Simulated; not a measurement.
All-electron atom: Mt I in [Rn] 5f14 6d7 7s2 (a chosen configuration; the ground configuration is not known). All-electron calculation, scalar-relativistic Kohn-Sham, PBE, spin-polarised, spherical densities, point nucleus; open shells are filled with parallel spins first (spin-orbit coupling, left out, can overturn this in heavy ions). Program: a radial shooting solver on a logarithmic mesh with Libxc functionals. Some entries of the table are withheld. Estimate them.

| orbital | occ. | eigenvalue (eV) | r(max) (bohr) | <r^2> (bohr^2) |
|---|---|---|---|---|
| 1s down | 1 | -179639.8 | 0.005604 | 0.0001529 |
| 1s up | 1 | -179639.8 | 0.005604 | 0.0001529 |
| 2s up | 1 | -36086.42 | 0.03596 | 0.002235 |
| 2s down | 1 | -36086.34 | 0.03596 | 0.002235 |
| 2p up | 3 | -27447.98 | 0.03306 | 0.002286 |
| 2p down | 3 | -27447.90 | 0.03306 | 0.002286 |
| 3s up | 1 | -9586.869 | 0.1038 | 0.01452 |
| 3s down | 1 | -9586.838 | 0.1038 | 0.01452 |
| 3p up | 3 | -7277.374 | 0.1119 | 0.01721 |
| 3p down | 3 | -7277.343 | 0.1119 | 0.01721 |
| 3d up | 5 | -5830.431 | 0.09255 | 0.01464 |
| 3d down | 5 | -5830.373 | 0.09255 | 0.01464 |
| 4s up | 1 | -2690.155 | 0.2302 | 0.06509 |
| 4s down | 1 | -2690.087 | 0.2302 | 0.06509 |
| 4p up | 3 | -1944.006 | 0.2564 | 0.08173 |
| 4p down | 3 | -1943.947 | 0.2564 | 0.08173 |
| 4d up | 5 | -1392.948 | 0.2591 | 0.08815 |
| 4d down | 5 | -1392.876 | 0.2591 | 0.08814 |
| 4f up | 7 | -869.5056 | 0.2189 | 0.08041 |
| 4f down | 7 | -869.4364 | 0.2189 | 0.08041 |
| 5s up | 1 | -673.9444 | 0.4610 | 0.2544 |
| 5s down | 1 | -673.7782 | 0.4610 | 0.2544 |
| 5p up | 3 | -428.6243 | 0.5266 | 0.3406 |
| 5p down | 3 | -428.4816 | 0.5266 | 0.3406 |
| 5d up | 5 | -231.0208 | 0.5808 | 0.4429 |
| 5d down | 5 | -230.8837 | 0.5809 | 0.4426 |
| 6s up | 1 | -113.3247 | 0.9286 | 1.107 |
| 6s down | 1 | -112.6665 | 0.9271 | 1.100 |
| 6p up | 3 | -51.0506 | 1.136 | 1.789 |
| 5f up | 7 | -49.9254 | 0.6543 | (1) |
| 6p down | 3 | -49.7608 | 1.131 | 1.772 |
| 5f down | 7 | -49.6164 | 0.6541 | (2) |
| 7s up | 1 | -8.7139 | 2.247 | 7.925 |
| 7s down | 1 | -7.4911 | 2.282 | 8.498 |
| 6d up | 5 | -6.5280 | 1.538 | 4.576 |
| 6d down | 2 | -4.9353 | 1.534 | 4.905 |

Answer. 
(1) 5f up <r^2> (bohr^2): 0.7078
(2) 5f down <r^2> (bohr^2): 0.7017

Time and hardware: the run behind this needed 0.6 s on one thread of Arm Neoverse N1. The host was shared with other jobs.
